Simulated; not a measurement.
Basis sets compared for C₆H₂₉O₂₀Sn₁₂³⁺ (relaxed from a model of [(RSn)12O14(OH)6]2+, R = Me/H, whose bonding it doesn't keep). Charge 3, multiplicity 1. Geometry PBE-D4/def2-SVP. The program on 11 threads of AMD EPYC 7R13 on a shared host and a whole NVIDIA H100 80GB HBM3; times are rough, and most runs start from earlier orbitals.

```xyz
67

Sn   -1.610   -2.768    1.385
Sn   -2.670   -2.019   -1.756
Sn   -2.907    0.359    0.659
Sn    0.299   -1.039   -2.901
Sn   -0.390    2.581    0.249
Sn    1.765   -2.580    1.432
Sn    0.498    0.300    2.526
Sn    0.948   -3.803   -1.504
Sn   -1.378    1.664   -2.771
Sn    2.036    1.682   -2.731
Sn    3.236    1.040    0.776
Sn    3.388   -1.484   -2.006
O    -1.645   -1.208   -0.080
O     0.040   -1.714    2.296
O     0.210   -3.618    0.444
O    -0.680   -2.767   -2.266
O    -1.673   -0.400   -2.807
O    -1.167    1.165    1.641
O    -2.058    1.775   -0.789
O     1.796   -2.456   -3.074
O     0.433    0.788   -3.837
O     1.334    1.775    1.184
O     0.307    2.456   -1.740
O     2.338   -0.581    1.751
O     2.533   -2.794   -0.516
O     1.715   -0.144   -1.551
O    -2.862   -3.508   -0.241
O    -2.957   -1.244    2.136
O    -4.032   -0.582   -0.966
O     3.187    2.245   -0.980
O     3.494    0.194   -3.363
O     4.330   -0.344   -0.428
C    -1.963   -4.329    2.812
C    -4.473    1.591    1.453
C    -0.619    4.620    0.848
C     0.733    0.853    4.576
C    -2.422    2.855   -4.201
C     4.707    1.936    2.047
H    -3.285   -4.385   -0.324
H    -3.620   -1.361    2.844
H    -5.001   -0.573   -1.096
H     4.042    2.676   -1.188
H     4.127    0.283   -4.104
H     5.111   -0.760   -0.006
H    -3.052   -4.495    2.899
H    -1.456   -5.243    2.452
H    -1.540   -4.007    3.781
H    -3.572   -2.712   -3.035
H    -4.100    2.060    2.382
H    -4.719    2.361    0.700
H    -5.357    0.963    1.668
H    -0.043    4.775    1.778
H    -0.230    5.260    0.034
H    -1.695    4.811    1.015
H     2.660   -3.559    2.508
H     1.531    0.227    5.016
H     1.000    1.925    4.620
H    -0.230    0.672    5.090
H     1.179   -5.412   -2.012
H    -2.367    3.910   -3.877
H    -1.921    2.704   -5.176
H    -3.470    2.502   -4.232
H     2.562    2.978   -3.724
H     4.868    1.269    2.915
H     5.650    2.063    1.481
H     4.322    2.919    2.380
H     4.787   -2.348   -2.493
```

In the def2 sets Sn takes a core potential; there is no spin–orbit coupling. Single mean-field runs in def2-SVP, def2-TZVP are fitted with def2-universal-jkfit.

```csv
level,functions,energy (Eh),HOMO (eV),LUMO (eV),wall time
PBE-D4/def2-SVP,821,-4319.0722,-14.12,-11.16,6.5 s
PBE0-D4/def2-SVP,821,-4319.1453,-15.36,-10.42,7 s
```

(1) Estimate the rows for PBE-D4/def2-TZVP, PBE0-D4/def2-TZVP (with forces).

## Answers

(1) 
```tsv
level	functions	energy (Eh)	HOMO (eV)	LUMO (eV)	wall time
PBE-D4/def2-TZVP	1580	-4321.2924	-14.15	-11.22	11 s
PBE0-D4/def2-TZVP (with forces)	1580	-4321.3429	-15.35	-10.45	20 s
```
